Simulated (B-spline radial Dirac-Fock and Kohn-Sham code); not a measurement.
# The L2-M23M23 Auger spectrum of Th¹³⁺

System: Th¹³⁺ in the configuration [Xe] 4f14 5d9.

Model: Dirac-Fock ΔSCF + Breit + QED. Program: a radial finite-basis atomic code. The two-hole levels come from diagonalising the Coulomb interaction among the jj configurations; intensities are independent-particle Coulomb rates. Kinetic energies are from the vacuum level. No correlation. Open outer shells are spectators and are not coupled to the holes.

| kinetic energy (eV) | J | leading jj holes (weight) | leading LS term (weight) |
| --- | --- | --- | --- |
| 9691.7 | 0 | M2M2 (1.00) | ³P0 (0.65) |
| 10487.5 | 2 | M2M3 (1.00) | ¹D2 (0.68) |
| 10499.6 | 1 | M2M3 (1.00) | ³P1 (1.00) |
| 11259.5 | 0 | M3M3 (1.00) | ¹S0 (0.65) |
| 11283.4 | 2 | M3M3 (1.00) | ³P2 (0.68) |

The intensity is shared as follows: 10487.5 eV 48.6 %, 9691.7 eV 27.8 %, 10499.6 eV 22.5 %, 11259.5 eV 0.7 %, 11283.4 eV 0.4 %.

The strongest line, by its leading LS label ¹D2, lies at 10487.5 eV. The mean weight of the leading component is 1.00 in jj and 0.73 in LS coupling, so jj labels describe these levels better.

Values without a named source are computed, but for edge energies of neutral atoms, which are taken from tables.
